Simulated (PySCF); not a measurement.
Isomers of C7H9PS, from PySCF 2.14.0, PBE0-D3(BJ)/def2-SVP geometry optimisation, gas phase. One conformer each, no zero-point energy, no frequencies.

Problem. Which isomer lies lowest at this level?
A. `[CH3:1][S:2][c:3]1[cH:4][cH:5][c:6]([CH3:7])[p:8][cH:9]1` with C1–S2–C3–C4 179°: A = 2961, B = 678.4, C = 555.8 MHz, dipole 0.63 D
B. `[CH:1]#[C:2][CH2:3][P:4]1(=[S:5])[CH2:6][CH:7]=[CH:8][CH2:9]1` with C2–C3–P4–S5 180°: A = 1612, B = 1064, C = 795.5 MHz, dipole 4.17 D
C. `[CH3:1][CH2:2]/[CH:3]=[P:4]/[c:5]1[cH:6][cH:7][s:8][cH:9]1` with C1–C2–C3–P4 -1°, C3–P4–C5–C6 -146°: A = 3969, B = 516.6, C = 468.3 MHz, dipole 1.07 D

Solution. A. That is `CSC1=CP=C(C)C=C1`, 18.4 kcal/mol below the next.

```json
{"SMILES": "CSc1ccc(C)pc1", "mapped SMILES": "[CH3:1][S:2][c:3]1[cH:4][cH:5][c:6]([CH3:7])[p:8][cH:9]1", "E (Eh)": "-1010.69630", "relative (kcal/mol)": "0.0", "relative (kJ/mol)": "0.0", "dipole (D)": "0.63"}
{"SMILES": "CC/C=P/c1ccsc1", "mapped SMILES": "[CH3:1][CH2:2]/[CH:3]=[P:4]/[c:5]1[cH:6][cH:7][s:8][cH:9]1", "E (Eh)": "-1010.66693", "relative (kcal/mol)": "18.4", "relative (kJ/mol)": "77.1", "dipole (D)": "1.07"}
{"SMILES": "C#CCP1(=S)CC=CC1", "mapped SMILES": "[CH:1]#[C:2][CH2:3][P:4]1(=[S:5])[CH2:6][CH:7]=[CH:8][CH2:9]1", "E (Eh)": "-1010.64659", "relative (kcal/mol)": "31.2", "relative (kJ/mol)": "130.5", "dipole (D)": "4.17"}
```

As drawn, the lowest has an aromatic ring, which the highest lacks; the highest has a C≡C bond and a C=C bond outside aromatic rings, which the lowest lacks.

Time and hardware: 3 timed runs behind this (PBE0-D3(BJ)/def2-SVP geometry optimisation; inputs of 18 atoms) took 64 s to 1.7 min of wall time each, on one thread of various AMD EPYC, Arm Neoverse and Intel Xeon processors. The hosts were shared with other jobs, which can slow a run.
